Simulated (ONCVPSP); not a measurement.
Transferability test, ONCV potential for Pa

ONCVPSP 4.0.1 input, shortened (lines: element, Z, core and valence counts, functional; n l f; lmax; l rc ep ncon nbas qcut; lloc lpopt rc5 dvloc0; l nproj debl; icmod fcfact rcfact), revPBE, non-relativistic:

```
  Pa 91.00   13    5  -102130      upf
    1    0    2.00
    2    0    2.00
    2    1    6.00
    3    0    2.00
    3    1    6.00
    3    2   10.00
    4    0    2.00
    4    1    6.00
    4    2   10.00
    4    3   14.00
    5    0    2.00
    5    1    6.00
    5    2   10.00
    5    3    2.00
    6    0    2.00
    6    1    6.00
    6    2    1.00
    7    0    1.50
    3
    0    2.45    0.00    4    7    3.90
    1    2.75    0.00    3    7    5.40
    2    3.75    0.00    4    8    4.20
    3    1.30    0.00    5    8    7.70
    3    5    1.30    0.00
    0    2    3.30
    1    2    3.30
    2    2    3.50
    3    0    2.30
    0    0.00    0.00
```

Energies are relative to the spin-unpolarised reference configuration 5f2 6s2 6p6 6d1 7s1.5; without spin polarisation the order of configurations can differ from experiment.

| valence configuration | charge | ΔE all-electron (eV) | error AE − PS (meV) |
| --- | --- | --- | --- |
| 5f2 6s2 6p6 6d1 7s1 | +1 | 3.275 | -0.1 |
| 5f2 6s2 6p6 6d1 7s0 | +2 | 13.304 | -0.7 |
| 5f2 6s2 6p6 6d2 7s1 | 0 | -2.302 | -5.7 |
| 5f2 6s1 6p6 6d1 7s2 | +1 | 37.349 | -38 |

Note: ghosts flagged at negative energy: s at -772.7 eV, p at -176.9 eV; GHOST(+) flagged for s at 36.4 eV, d at 84.4 eV. A true bound ghost makes a file unfit for plane-wave use.

Time and hardware: the ONCVPSP run behind this took 5.8 s (wall time) on one thread (processor not recorded).
